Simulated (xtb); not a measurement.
C2H4N3 (SMILES c1n[nH]c[nH+]1), charge +1, singlet, at a GFN2-xTB geometry, atoms displaced at random by about 0.06 Å a coordinate; xtb 6.7.1 with GFN2-xTB.

A correct input:

Input for xtb:
```
$ xtb mol.xyz --gfn 2 --chrg 1 --uhf 0 --opt --json

# file mol.xyz
9

C     -0.72338496    -0.81647743    -0.17662571
N      0.62614936    -1.06579128    -0.11399182
N      1.04869030     0.13630576    -0.05499645
C      0.16626863     1.14954647     0.19072137
N     -0.96732937     0.45616430     0.10072323
H     -1.38383741    -1.71021712    -0.14842045
H      2.14073444     0.32984790    -0.07820599
H      0.30382120     2.30897683     0.19179407
H     -1.87493748     0.96501756     0.16935571
```

It converges to -14.64218 Eh.

Edit:
```diff
-$ xtb mol.xyz --gfn 2 --chrg 1 --uhf 0 --opt --json
+$ xtb mol.xyz --gfn 3 --chrg 1 --uhf 0 --opt --json
```

**Question.** Predict the outcome of the edited job.

**Answer.** --gfn 3 names no method. The program accepts it and gives the same energy as the correct input, -14.64218 Eh, so here the slip does no harm.

Edit:
```diff
-$ xtb mol.xyz --gfn 2 --chrg 1 --uhf 0 --opt --json
+$ xtb mol.xyz --gfn 2 --chrg 1 --uhf 0 --opt --charge=0 --json
```

**Question.** What happens when this is run?

**Answer.** An option is misspelt. The program ignores the option; the run is otherwise unchanged.

Edit:
```diff
-$ xtb mol.xyz --gfn 2 --chrg 1 --uhf 0 --opt --json
+$ xtb mol.xyz --gfn 2 --chrg 1 --uhf 0 --opt --cycles 2 --json
```

**Question.** What does the program do after this edit?

**Answer.** --cycles 2 stops the optimiser early. The run doesn't converge: `*** FAILED TO CONVERGE GEOMETRY OPTIMIZATION IN 2 ITERATIONS ***`.
